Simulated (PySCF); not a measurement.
Record of a relaxation.

Species: BMe2(malonaldehydate), C5H9BO2.
Bonds: B1–C2, B1–C6, B1–O10, B1–O14, O10–C11, C11–C12, C12–C13, C13–O14. Hydrogens: H3, H4, H5 on C2; H7, H8, H9 on C6; H15 on C11; H16 on C12; H17 on C13.

Method: PySCF 2.14.0, PBE0-D3(BJ)/def2-SVP geometry optimisation, gas phase; density fitting, grid level 1; the optimiser is geomeTRIC in internal coordinates, started from a GFN2-xTB structure with every atom displaced at random (about 0.03 Å). 7 of its 16 geometries are shown. The frame can shift and turn from step to step; on so coarse a grid that alone can change the energy by a few meV, and forces under 0.02 eV/Å are noise.

Step 0: E = -10084.3298 eV, largest atomic force 5.822 eV/Å
```
atom  x, y, z in Å  |  force x, y, z in eV/Å
B1      0.563   -0.082    0.366   -1.853   0.695   0.486
C2      0.372   -0.037    1.961    0.760   1.201   0.028
H3     -0.707   -0.002    2.278    0.841   0.127  -0.127
H4      0.997    0.836    2.398   -1.176  -1.105  -0.478
H5      0.831   -0.941    2.350    0.087  -0.537   0.463
C6      1.979   -0.002   -0.288    1.183  -0.557   0.810
H7      1.998   -0.020   -1.369   -0.117   0.231  -0.725
H8      2.591   -0.882    0.015   -0.217   0.147   0.005
H9      2.554    0.870    0.093   -0.302  -0.124  -0.264
O10    -0.239    1.263   -0.135   -0.836  -0.186  -0.749
C11    -1.284    1.199   -0.863    2.472   0.671   1.331
C12    -1.847    0.035   -1.298   -3.063   1.810  -1.939
C13    -1.368   -1.133   -0.941    4.551  -1.940   3.070
O14    -0.308   -1.255   -0.169   -0.890   0.125  -1.069
H15    -1.695    2.137   -1.187   -0.392   0.933  -0.102
H16    -2.743    0.090   -1.914   -0.010   0.003  -0.095
H17    -1.722   -2.077   -1.236   -1.037  -1.494  -0.645
```

Step 2: E = -10084.6106 eV, largest atomic force 2.039 eV/Å
```
atom  x, y, z in Å  |  force x, y, z in eV/Å
B1      0.502   -0.043    0.380    0.159   0.377  -0.139
C2      0.396   -0.045    1.968    0.016  -0.811  -0.236
H3     -0.637    0.010    2.312   -0.426  -0.016   0.140
H4      0.922    0.792    2.398    0.432   0.678   0.294
H5      0.842   -0.964    2.404   -0.116   0.203  -0.182
C6      1.954   -0.021   -0.288   -0.180  -0.059  -0.241
H7      1.917   -0.004   -1.398    0.011  -0.024   0.240
H8      2.535   -0.905    0.017    0.021  -0.042  -0.016
H9      2.511    0.866    0.039    0.089   0.126   0.031
O10    -0.255    1.288   -0.142    0.969   0.491   0.762
C11    -1.257    1.292   -0.888   -0.238  -2.025  -0.006
C12    -1.790    0.045   -1.298   -1.319   0.038  -1.083
C13    -1.279   -1.214   -0.923   -0.206   1.879   0.052
O14    -0.271   -1.257   -0.167    0.408  -0.910   0.299
H15    -1.703    2.274   -1.170    0.194  -0.479   0.043
H16    -2.666    0.065   -1.941   -0.175  -0.040  -0.140
H17    -1.749   -2.180   -1.243    0.362   0.614   0.181
```

Step 5: E = -10084.8758 eV, largest atomic force 0.238 eV/Å
```
atom  x, y, z in Å  |  force x, y, z in eV/Å
B1      0.512   -0.031    0.390    0.017   0.237  -0.002
C2      0.405   -0.044    1.981   -0.009  -0.021   0.015
H3     -0.639    0.001    2.335    0.012  -0.002  -0.006
H4      0.942    0.814    2.418   -0.012  -0.014  -0.011
H5      0.856   -0.960    2.396    0.010  -0.001   0.005
C6      1.960   -0.018   -0.281    0.002  -0.035   0.013
H7      1.917   -0.004   -1.383   -0.001   0.001  -0.008
H8      2.540   -0.907    0.016    0.001   0.002  -0.002
H9      2.531    0.868    0.041    0.000  -0.003  -0.002
O10    -0.251    1.257   -0.121    0.044  -0.119   0.043
C11    -1.258    1.218   -0.879   -0.083   0.049  -0.053
C12    -1.852    0.046   -1.350    0.042   0.046   0.015
C13    -1.290   -1.154   -0.928    0.040  -0.047   0.045
O14    -0.280   -1.242   -0.169   -0.072  -0.091  -0.045
H15    -1.675    2.199   -1.161    0.006   0.012   0.000
H16    -2.723    0.070   -2.001    0.003   0.003   0.002
H17    -1.724   -2.115   -1.244   -0.001  -0.017  -0.008
```

Step 8: E = -10084.8787 eV, largest atomic force 0.030 eV/Å
```
atom  x, y, z in Å  |  force x, y, z in eV/Å
B1      0.505   -0.012    0.398    0.010  -0.027  -0.009
C2      0.408   -0.047    1.990    0.004   0.002  -0.004
H3     -0.634   -0.022    2.351   -0.003  -0.004   0.001
H4      0.934    0.814    2.434    0.001   0.006   0.002
H5      0.877   -0.960    2.390    0.000   0.001  -0.001
C6      1.949   -0.014   -0.280   -0.004   0.004  -0.009
H7      1.901   -0.001   -1.383    0.000   0.001   0.004
H8      2.521   -0.908    0.016    0.001  -0.001  -0.001
H9      2.533    0.867    0.035    0.001   0.000   0.002
O10    -0.263    1.255   -0.106   -0.009   0.011   0.015
C11    -1.260    1.220   -0.882    0.011  -0.011   0.001
C12    -1.837    0.048   -1.366   -0.004  -0.009  -0.010
C13    -1.284   -1.156   -0.932   -0.009   0.012  -0.016
O14    -0.288   -1.244   -0.160    0.002   0.014   0.024
H15    -1.673    2.202   -1.162   -0.001  -0.002  -0.001
H16    -2.698    0.071   -2.030   -0.002  -0.001  -0.002
H17    -1.718   -2.116   -1.254    0.004   0.006   0.001
```

Step 10: E = -10084.8800 eV, largest atomic force 0.205 eV/Å
```
atom  x, y, z in Å  |  force x, y, z in eV/Å
B1      0.476    0.000    0.442   -0.121  -0.103  -0.130
C2      0.424   -0.062    2.031    0.076  -0.008   0.026
H3     -0.607   -0.094    2.420   -0.023  -0.008   0.008
H4      0.922    0.810    2.481    0.012   0.039  -0.004
H5      0.950   -0.959    2.399   -0.030   0.000   0.005
C6      1.893    0.002   -0.289    0.045   0.002   0.045
H7      1.815    0.031   -1.389   -0.013  -0.004   0.009
H8      2.461   -0.903   -0.018    0.011   0.000  -0.028
H9      2.498    0.869    0.024   -0.006   0.010  -0.004
O10    -0.321    1.261   -0.032    0.026  -0.035   0.105
C11    -1.254    1.225   -0.885   -0.001  -0.069  -0.045
C12    -1.760    0.053   -1.442   -0.006  -0.023  -0.015
C13    -1.259   -1.155   -0.952   -0.097   0.058  -0.120
O14    -0.331   -1.247   -0.103    0.091   0.127   0.115
H15    -1.679    2.203   -1.163    0.020  -0.017   0.004
H16    -2.564    0.078   -2.174   -0.022  -0.015   0.002
H17    -1.693   -2.112   -1.290    0.037   0.043   0.026
```

Step 12: E = -10084.8852 eV, largest atomic force 0.239 eV/Å
```
atom  x, y, z in Å  |  force x, y, z in eV/Å
B1      0.441   -0.001    0.482   -0.171  -0.097  -0.137
C2      0.441   -0.077    2.070    0.086  -0.018   0.020
H3     -0.575   -0.152    2.488   -0.025  -0.003   0.010
H4      0.919    0.810    2.514    0.013   0.045  -0.006
H5      1.013   -0.955    2.414   -0.035   0.000   0.007
C6      1.833    0.015   -0.298    0.058  -0.002   0.060
H7      1.722    0.064   -1.395   -0.014  -0.005   0.006
H8      2.408   -0.895   -0.060    0.011   0.002  -0.032
H9      2.449    0.875    0.013   -0.009   0.013  -0.006
O10    -0.382    1.255    0.039    0.053  -0.057   0.121
C11    -1.242    1.224   -0.887   -0.016  -0.054  -0.072
C12    -1.678    0.057   -1.510   -0.004  -0.020   0.005
C13    -1.235   -1.153   -0.971   -0.084   0.057  -0.133
O14    -0.379   -1.246   -0.049    0.102   0.126   0.118
H15    -1.675    2.199   -1.166    0.019  -0.016   0.007
H16    -2.424    0.085   -2.301   -0.022  -0.015   0.000
H17    -1.665   -2.107   -1.324    0.036   0.043   0.033
```

Step 15: E = -10084.8925 eV, largest atomic force under 0.02 eV/Å
```
atom  x, y, z in Å  |  force x, y, z in eV/Å
B1      0.408   -0.019    0.505   -0.002   0.005   0.001
C2      0.458   -0.083    2.095   -0.003  -0.005  -0.002
H3     -0.546   -0.160    2.543    0.001   0.008   0.001
H4      0.939    0.819    2.507    0.006  -0.002  -0.001
H5      1.044   -0.951    2.437   -0.002  -0.002   0.000
C6      1.788    0.021   -0.304   -0.003   0.003  -0.001
H7      1.649    0.085   -1.397    0.001  -0.002  -0.002
H8      2.384   -0.883   -0.098    0.001   0.000   0.003
H9      2.395    0.888    0.004   -0.001   0.001  -0.001
O10    -0.428    1.237    0.090   -0.005  -0.003   0.001
C11    -1.232    1.216   -0.886    0.002   0.007  -0.001
C12    -1.620    0.055   -1.553    0.001   0.002  -0.001
C13    -1.220   -1.152   -0.983    0.010  -0.006   0.006
O14    -0.416   -1.244   -0.011   -0.004  -0.005  -0.002
H15    -1.662    2.190   -1.166   -0.001   0.001   0.000
H16    -2.327    0.086   -2.380    0.000   0.000   0.001
H17    -1.640   -2.105   -1.342   -0.002  -0.003   0.000
```

**Question.** Summarise the path.

**Answer.** The energy falls by 0.5627 eV from step 0 to step 15; nine tenths of that is first reached at step 3. It rises by more than 0.2 meV at steps 2 and 14. The largest force goes from 5.822 to under 0.02 eV/Å. Among the bonds C12–C13 changes most, from 1.312 to 1.394 Å; the atoms move by 0.259 Å rms after alignment.

The cost below is that of the whole optimisation. Hardware: Intel Xeon 6975P-C, one thread, no GPU (shared host). Cost: 2.1 min wall, 0.64 GiB resident at most.
